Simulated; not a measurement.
Consider the formal hydrolysis of the Al–Al bond: `C[SiH2][AlH][AlH2]` + H₂O → `C[SiH2][AlH][OH]` + `[AlH3]`.

Program: an electronic-structure code. Geometries: PBE0-D4/def2-TZVP. ΔE: electronic, gas phase. CBS: MP2 limit from def2 TZ/QZ plus the TZ coupled-cluster correction, frozen cores. This one scheme is used for every species. Functionals use def2-TZVPP. B3LYP here is the variant with VWN-RPA as its local correlation; programs differ in this. One conformer a species, not always the lowest.

`C[SiH2][AlH][AlH2]`:

Z-matrix (Å, degrees):
```
C
Si 1 1.885
H 1 1.093 2 110.9
H 1 1.092 2 111.1 3 -120.1
H 1 1.093 2 110.8 3 119.9
Al 2 2.467 1 114.3 3 -59.9
H 2 1.496 1 108.9 3 177.6
H 2 1.496 1 108.9 3 62.6
Al 6 2.588 2 123.1 1 -0.3
H 6 1.599 2 116.5 1 179.7
H 9 1.597 6 122.0 2 88.7
H 9 1.597 6 122.0 2 -89.3
```

H₂O:

Cartesian coordinates in Å:
```
O -0.350 0.168 0.019
H 0.004 -0.361 -0.698
H 0.346 0.193 0.679
```

`C[SiH2][AlH][OH]`:

Cartesian coordinates in Å:
```
C 1.459 1.086 -0.013
Si 0.648 -0.412 0.785
Al -1.557 -0.941 -0.141
O -2.050 0.040 -1.442
H 0.842 1.977 0.124
H 1.581 0.930 -1.087
H 2.442 1.277 0.422
H 1.539 -1.603 0.636
H 0.525 -0.190 2.259
H -2.541 -2.092 0.349
H -2.888 -0.071 -1.891
```

`[AlH3]`:

```xyz
4

Al    0.000    0.000    0.000
H    -0.703   -1.255   -0.669
H    -0.775    1.379    0.107
H     1.478   -0.125    0.562
```

| species | B3LYP-D4 energy (Eh) |
| --- | --- |
| `C[SiH2][AlH][AlH2]` | -817.36454 |
| H₂O | -76.46698 |
| `C[SiH2][AlH][OH]` | -649.65017 |
| `[AlH3]` | -244.23481 |

(1) Work out ΔE.

(2) What do rigid-rotor, harmonic-oscillator terms from PBE0-D4/def2-TZVP frequencies (298.15 K, 1 bar) make of the CCSD(T)/CBS value? (Estimate.)

Largest T1 diagnostic among the species: 0.012.

## Answers

(1) ΔE = (-649.65017) + (-244.23481) − (-817.36454) − (-76.46698) = -0.05346 Eh = -140.4 kJ/mol. CCSD(T)/CBS gives -133.0 kJ/mol.

(2) The calculation gave: ΔZPE = -5.8 kJ/mol, ΔH = -142.2 kJ/mol, ΔS = -18 J/(mol·K), ΔG = -136.9 kJ/mol. Modes under 50 cm⁻¹ make the entropy rough.

Leaving LDA and LC-ωPBE aside and taking each functional with its dispersion term where it has one, the values, not all of them listed here, spread over 33.3 kJ/mol, from CAM-B3LYP-D4 to PBE-D4. LDA lies −4.0 kJ/mol from PBE without D4. From BLYP to BHLYP (50 % exact exchange), in def2-TZVPP and without D4, ΔE moves by −5.4 kJ/mol. At CCSD(T), def2-SVP lies −9.7 kJ/mol from the extrapolated value and def2-TZVPP −0.5 kJ/mol.

Wall times of runs on species here (3 to 12 atoms): CCSD(T)/def2-SVP single point (4 runs), 0.15 to 3.5 s each; PBE0-D4/def2-TZVPP single point (4 runs), 0.2 to 3.2 s each; CAM-B3LYP-D4/def2-TZVPP single point (4 runs), 0.25 to 3.7 s each; LC-wPBE/def2-TZVPP single point (2 runs), 1.8 to 3 s each; PBE0-D4/def2-TZVP relaxation (4 runs), 0.8 to 32 s each; PBE0-D4/def2-TZVP vibrational analysis (4 runs), 0.8 s to 2.4 min each. They ran on 2 to 4 threads of Intel Xeon Platinum 8488C or Intel Xeon Platinum 8581C (where recorded). Some hosts were shared with other jobs. The program was a development build.
